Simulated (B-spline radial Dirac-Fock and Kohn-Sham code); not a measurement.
## X-ray lines that fill the L3 vacancy in Db³⁺

System: the Db³⁺ ion, configuration 1s2 2s2 2p6 3s2 3p6 3d10 4s2 4p6 4d10 4f14 5s2 5p6 5d10 5f14 6s2 6p6 6d2 (predicted ground configuration).

The run's input, task.json:

```json
{"items": [{
  "Z": 105,
  "q": 3,
  "cfg": [[1, 0, 2], [2, 0, 2], [2, 1, 6], [3, 0, 2], [3, 1, 6], [3, 2, 10], [4, 0, 2], [4, 1, 6], [4, 2, 10], [4, 3, 14], [5, 0, 2], [5, 1, 6], [5, 2, 10], [5, 3, 14], [6, 0, 2], [6, 1, 6], [6, 2, 2]],
  "A": 268,
  "rrms": 5.9599,
  "do": ["binding", "quiet", "decay"],
  "holes": ["K", "L1", "L2", "L3", "M1", "M2", "M3", "M4", "M5", "N1", "N2", "N3", "N4", "N5", "N6", "N7"]
}]}
```

Command: `python xray_run.py task.json out`

These are calculated numbers from a B-spline atomic structure program; the model is a relativistic independent-particle model: LDA orbitals of the hole state, radiative multipoles to third order, Auger rates from the Coulomb interaction with a continuum orbital, Dirac-Fock energies.

```csv
line,multipole,energy (eV),width (meV),share (%)
L3-M1,E1,14934.7,361,5.46
L3-M2,E2,15403.5,4.88,0.0737
L3-M3,E2,17197.0,4.60,0.0695
L3-M4,E1,17910.4,490,7.41
L3-M5,E1,18237.3,4290,64.9
L3-N1,E1,21035.3,93.9,1.42
L3-N3,E2,21757.7,1.32,0.0199
L3-N4,E1,22101.0,103,1.56
L3-N5,E1,22187.2,967,14.6
L3-N6,E2,22640.2,2.15,0.0325
L3-N7,E2,22664.1,11.6,0.176
L3-O1,E1,22817.6,26.6,0.403
L3-O4,E1,23186.3,23.2,0.351
L3-O5,E1,23206.1,217,3.28
L3-P1,E1,23303.7,5.72,0.0864
L3-O7,E2,23370.4,2.00,0.0303
L3-P5,E1,23394.8,4.36,0.0659
```

The listed lines hold 100.0 % of the radiative rate. The radiative width is 6.62 eV in the length form and 6.72 eV in the velocity form; the two differ because the transition energies are not eigenvalue differences of the potential that gave the orbitals.
